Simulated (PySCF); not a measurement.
**Finite-field polarisability of Te⁻ (tellurium, charge -1)**

[Kr] 4d10 5s2 5p5, 2P determinant. Computed with PySCF 2.14 in def2-TZVPPD with the def2 core potential (28 electrons) (7s6p4d2f, 59 functions), with a scalar-relativistic core potential. Frozen: 4s2 4p6 4d10. Energy changes in a uniform field (μhartree):

| axis | F (au) | HF | MP2 | CCSD | CCSD(T) |
| --- | --- | --- | --- | --- | --- |
| x | 0.0018 | -104.604 | -109.529 | -109.371 | -110.991 |
| x | 0.0036 | -418.546 | -438.285 | -437.672 | -444.162 |
| y | 0.0015 | -94.879 | -100.457 | -100.320 | -102.509 |
| y | 0.003 | -379.720 | -402.048 | -401.529 | -410.296 |

By symmetry the remaining axis equals y.

Derive α along x at CCSD(T) from the two fields.

With ΔE = −αF²/2 − γF⁴/24, α = −(16 ΔE(F) − ΔE(2F))/(6F²) = 68.50 bohr³.

And the mean polarisability at each level?

The components xx, yy, zz at CCSD(T) are 68.50, 91.10, 91.10, the third axis being equal by symmetry to one of the two computed. Means: HF 77.74, MP2 82.05, CCSD 81.94, CCSD(T) 83.57 bohr³.

The polarisability of an anion needs two sets of diffuse s and p functions; this basis lacks them, so these values show the method and not the converged property.
